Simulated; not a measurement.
The input:
Input:
```yaml
crystal:
  periodic: [false, false, false]
  atoms:
    - {symbol: Ge, position_ang: [-0.00000000, -0.00000000, -1.52512381]}
    - {symbol: I, position_ang: [0.00000000, 0.00000000, 0.92082947]}
basis:
  gaussian:
    orbitals: STO-3G
hamiltonian:
  xc: {name: B97M-V}
total_charge: 1
accuracy: high
```

What does this run give for the number of basis functions, total energy?


```
Item                              Result
-------------------------  -------------
number of basis functions             45
total energy               -8905.0976 Eh
```
